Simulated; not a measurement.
All-electron atom: B I in [He] 2s2 2p1.

Method: scalar-relativistic Kohn-Sham, SCAN, spin-unpolarised, spherical densities, finite nucleus; meta-GGA in the generalised Kohn-Sham scheme; Fermi nuclear charge, rms radius 2.406 fm; computed with a radial shooting solver on a logarithmic mesh with Libxc functionals.

Energy parts (hartree):
part                     energy
total                 -24.61810
kinetic                24.53626
electron-nucleus      -56.88651
Hartree                11.54897
exchange-correlation   -3.81682

Orbitals (lengths in bohr, moments of r in powers of bohr; <r^-3> diverges for s and p1/2):
| orbital | occ. | eigenvalue (hartree) | <r^-3> | <r^2> |
|---|---|---|---|---|
| 1s | 2 | -6.75681 | - | 0.1459 |
| 2s | 2 | -0.36329 | - | 4.625 |
| 2p | 1 | -0.12674 | 0.7741 | 6.813 |

The highest occupied level is 2p at -3.449 eV. For comparison, the ionisation energy in NIST's Atomic Spectra Database is 8.298 eV (measured). In exact Kohn-Sham theory the highest level is minus the ionisation energy, but local and semilocal functionals leave it too shallow, through self-interaction and a potential that decays too fast; potentials with the right tail come closer.

Beside tabulated values, note that spin-unpolarised runs miss the spin-polarisation part of the exchange energy of open shells.

Cost: the calculation behind this took 0.08 s (wall time) on one thread (processor not recorded).
